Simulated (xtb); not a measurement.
xtb input (GFN1-xTB):

```bash
xtb mol.xyz --gfn 1 --sp --chrg 0 --uhf 3
```
mol.xyz:
```
3

Ta     0.00000000     0.00000000     0.00000000
F      0.00000000     0.00000000     1.89161714
F     -0.00000000    -0.00000000    -1.89161714
```

End of the output:

```
         :::::::::::::::::::::::::::::::::::::::::::::::::::::
         ::                     SUMMARY                     ::
         :::::::::::::::::::::::::::::::::::::::::::::::::::::
         :: total energy             -12.186683321317 Eh    ::
         :: gradient norm              0.035453707013 Eh/a0 ::
         :: HOMO-LUMO gap              0.687350653058 eV    ::
         ::.................................................::
         :: SCC energy               -12.192798452150 Eh    ::
         :: -> electrostatic           0.081807978642 Eh    ::
         :: repulsion energy           0.006477853593 Eh    ::
         :: dispersion energy         -0.000362722761 Eh    ::
         :: halogen bond corr.         0.000000000000 Eh    ::
         :: add. restraining           0.000000000000 Eh    ::
         :: total charge              -0.000000000004 e     ::
         :::::::::::::::::::::::::::::::::::::::::::::::::::::

           -------------------------------------------------
          |                Property Printout                |
           -------------------------------------------------

    * Orbital Energies and Occupations

         #    Occupation            Energy/Eh            Energy/eV
      -------------------------------------------------------------
         1        2.0000           -0.8016829             -21.8149
         2        2.0000           -0.7844811             -21.3468
         3        2.0000           -0.5008568             -13.6290
         4        2.0000           -0.4978221             -13.5464
         5        2.0000           -0.4978221             -13.5464
         6        2.0000           -0.4933199             -13.4239
         7        2.0000           -0.4933199             -13.4239
         8        2.0000           -0.4890807             -13.3086
         9        1.0000           -0.3592788              -9.7765
        10        1.0000           -0.3592788              -9.7765
        11        1.0000           -0.3461683              -9.4197 (HOMO)
        12        0.0000           -0.3209087              -8.7324 (LUMO)
        13        0.0000           -0.3209087              -8.7324
        14                         -0.0008997              -0.0245
        15                         -0.0008997              -0.0245
        16                          0.0781480               2.1265
        17                          0.2697630               7.3406
      -------------------------------------------------------------
                  HL-Gap            0.0252597 Eh            0.6874 eV
             Fermi-level           -0.3790237 Eh          -10.3138 eV
Note: The following floating-point exceptions are signalling: IEEE_DENORMAL
normal termination of xtb

  Mulliken/CM5 charges         n(s)   n(p)   n(d)
     1Ta    0.89696  1.15372   0.709  0.269  3.125
     2F    -0.44848 -0.57686   1.784  5.665  0.000
     3F    -0.44848 -0.57686   1.784  5.665  0.000

Wiberg/Mayer (AO) data.
largest (>0.10) Wiberg bond orders for each atom

 ---------------------------------------------------------------------------
     #   Z sym  total        # sym  WBO       # sym  WBO       # sym  WBO
 ---------------------------------------------------------------------------
     1  73 Ta   1.939 --     2 F    0.969     3 F    0.969
     2   9 F    1.004 --     1 Ta   0.969
     3   9 F    1.004 --     1 Ta   0.969
 ---------------------------------------------------------------------------

Topologies differ in total number of bonds
Writing topology from bond orders to xtbtopo.mol

 dipole moment from electron density (au)
     X       Y       Z
   0.0000   0.0000   0.0000  total (Debye):    0.000

           -------------------------------------------------
          | TOTAL ENERGY              -12.186683321317 Eh   |
          | GRADIENT NORM               0.035453707013 Eh/α |
          | HOMO-LUMO GAP               0.687350653058 eV   |
           -------------------------------------------------

------------------------------------------------------------------------
------------------------------------------------------------------------
 total:
 SCF:
```
